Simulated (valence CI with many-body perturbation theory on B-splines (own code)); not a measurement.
**Which ion has this spectrum?**

A relativistic CI+MBPT calculation for an atom or ion with 66 electrons gives these levels (cm⁻¹):

| J | Parity | E | g |
| --- | --- | --- | --- |
| 2 | even | 0 | 1.34 |
| 0 | even | 52361 |  |
| 1 | even | 1031892 | 1.50 |
| 2 | even | 1056940 | 1.16 |
| 2 | odd | 1060007 | 1.05 |
| 0 | odd | 1075589 |  |
| 1 | odd | 1080389 | 1.12 |
| 3 | odd | 1083060 | 1.10 |
| 4 | odd | 1252167 | 1.26 |
| 2 | odd | 1274133 | 1.25 |
| 3 | odd | 1334895 | 1.21 |
| 1 | odd | 1355988 | 1.05 |
| 2 | odd | 1750817 | 1.49 |
| 1 | odd | 1822345 | 1.18 |

The energies are calculated, and their last digits are not significant.

Question: Which is it?
A. No36+
B. Fm34+
C. Md35+
D. Lr37+

Answer: C. Md35+, ground level (5s^2 5p1/2^2 5p3/2^2) J=2.

Run time: the run behind this needed 7.5 min (wall time) on one thread of Intel Xeon at 2.3 GHz. The host was shared with other jobs.
